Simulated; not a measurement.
Results at the PBE0-D4/def2-TZVP geometry: HOMO energy (PBE/def2-TZVPP) -6.10 eV; LUMO energy (ωB97M-V/def2-TZVPP) 0.31 eV; HOMO energy (PBE0/def2-TZVPP) -7.20 eV.

Which molecule gave them?
A. `[SiH3][Al]1[CH2]C[O]1`
B. `CN1BC1F`
C. `C=N/C(O)=C/F`
D. `N=[CH][GaH][NH2]`

A. The others give `N=[CH][GaH][NH2]`: -5.54, 0.54, -6.91; `CN1BC1F`: -6.35, 1.69, -7.80; `C=N/C(O)=C/F`: -5.25, 0.68, -6.43.

Wall times of runs on species here: PBE0-D4/def2-TZVP vibrational analysis (2 runs), 65 s to 9.2 min each. They ran on 2 threads of AMD EPYC or AMD EPYC 7R13, plus one NVIDIA H100 GPU for one of the runs. Shared hosts and GPUs; development build.
